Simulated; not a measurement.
Reaction (formal exchange of groups at a Ga–C bond): `C=C=[C](C)[GaH2]` + `CO[SiH](C)O` → `C[SiH](O)[GaH2]` + `C=C=C(C)OC`

Computed with an electronic-structure code on PBE0-D4/def2-TZVP structures; ΔE is electronic, products minus reactants. CCSD(T)/CBS is the MP2 limit (def2-TZVPP, def2-QZVPP) plus CCSD(T) − MP2 in def2-TZVPP, frozen cores. DFT in def2-TZVPP. B3LYP here is the variant with VWN-RPA as its local correlation; programs differ in this. For Ga outer-core shells are correlated without core-valence functions, which leaves a few kJ/mol of doubt a bond. Scalar relativity is left out up to krypton. Each species was taken in one conformer, which may not be the lowest.

| level | ΔE (kJ/mol) |
| --- | --- |
| PBE0 | 186.4 |
| B3LYP | 194.9 |
| CCSD(T)/def2-TZVPP | 203.0 |
| MP2/CBS(def2) | 223.5 |

Question: What does CCSD(T)/CBS give? (Estimate.)

Answer: Computed: +206.6 kJ/mol. The listed levels differ from it by -20.2, -11.7, -3.6, 16.9 kJ/mol.

Largest T1 diagnostic among the species: 0.013.

From PBE to PBE0 (25 % exact exchange), in def2-TZVPP and without D4, ΔE moves by +8.7 kJ/mol.

CCSD(T)/CBS has its own doubt, a few kJ/mol and more with outer-core shells, so smaller differences from it don't rank the levels.

Wall-clock times of runs on species here: CCSD(T)/def2-TZVPP single point (4 runs), 9.6 s to 12 min each. They ran on 2 to 4 threads of various AMD EPYC, Arm Neoverse and Intel Xeon processors, plus one NVIDIA H100 GPU for one of the runs. Shared hosts and GPUs; development build.
